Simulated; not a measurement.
Au(NCMe)(OH) (C2H4AuNO), relaxed as a singlet with RKS PBE0-D4/def2-SVP, starting from the GFN2-xTB geometry. Force threshold 0.02 eV/Å.

In the def2 sets Au takes a core potential; there is no spin–orbit coupling.

Start:

```xyz
9

Au    0.270   -1.938    0.874
N    -0.015   -0.276    0.177
C    -0.183    0.775   -0.263
C    -0.393    2.078   -0.808
H    -1.001    2.667   -0.122
H    -0.907    1.999   -1.766
H     0.566    2.575   -0.954
O     0.525   -3.664    1.673
H     1.137   -4.215    1.190
```

```
        step  energy (eV)  largest force component (eV/Å)  SCF passes
           1   -9358.5498                           2.512          28
           2   -9358.7190                           1.306          34
3 (rejected)   -9358.7006                           2.855          33
           4   -9358.7518                           0.148          33
           5   -9358.7533                           0.016          34
```

Force components are those of the run's own axes.

End:

```xyz
9

Au    0.293   -2.031    0.916
N    -0.016   -0.245    0.170
C    -0.187    0.807   -0.273
C    -0.403    2.126   -0.828
H    -1.019    2.724   -0.142
H    -0.920    2.049   -1.796
H     0.561    2.634   -0.977
O     0.536   -3.775    1.731
H     1.155   -4.287    1.198
```

By distances, no bond broke or formed. The bond that changes most is Au1–N2, from 1.83 to 1.96 Å (atoms count from 1).

No frequencies were taken in this run, so the end may be a saddle point.

Hardware: 2 threads of Arm Neoverse V1 on a shared host. Wall time 19 s.
